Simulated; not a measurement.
All-electron atom: Yb3+ in [Kr] 4d10 4f13 5s2 5p5 6p1 (not the ground configuration). Method: Dirac Kohn-Sham, PBEsol, spin-unpolarised, spherical densities, finite nucleus; open shells fill j = l - 1/2 first; Fermi nuclear charge, rms radius 5.3108 fm; computed with a radial shooting solver on a logarithmic mesh with Libxc functionals.

Normalised radial functions P(r) = r R(r) (large component), r in bohr:

```
   r/bohr * 4d5/2, o 5s1/2, + 4f5/2 (the largest magnitude, 1.48, reaches the edge; | marks zero, & curves that meet)
 0.003851                             & o
 0.005219                             &  o
 0.007073                             &  o
 0.009585                             &  o
  0.01299                             &  o
  0.01761                             +*o
  0.02386                             &*
  0.03234                           o + *
  0.04383                         o   +   *
   0.0594                        o    |+     *
   0.0805                           o |+          *
     0.11                             |  &           *
    0.149                             |     +o       *
    0.202                             |    o *  +
   0.2738                      *  o   |               +
    0.371       *          o          |                   +
   0.5028  *                    o     |                     +
   0.6815        *                    |       o          +
   0.9236                  *          |             +    o
    1.252                         *   |        +        o
    1.696                            *|    +     o
    2.318                             * + o
    3.141                             *&
    4.257                             &
    5.769                             &
    7.819                             &
     10.6                             &
```

4d5/2: eigenvalue -214.74 eV, 1 radial node at r = 0.238 bohr, <r> = 0.564 bohr, 90 % of the charge inside 0.848 bohr. 5s1/2: eigenvalue -92.285 eV, 4 radial nodes at r = 0.0236, 0.0940, 0.245, 0.578 bohr, <r> = 1.18 bohr, 90 % of the charge inside 1.69 bohr. 4f5/2: eigenvalue -43.781 eV, 0 radial nodes, <r> = 0.716 bohr, 90 % of the charge inside 1.22 bohr.

The calculation behind this took 0.22 s of wall time on one thread (processor not recorded).
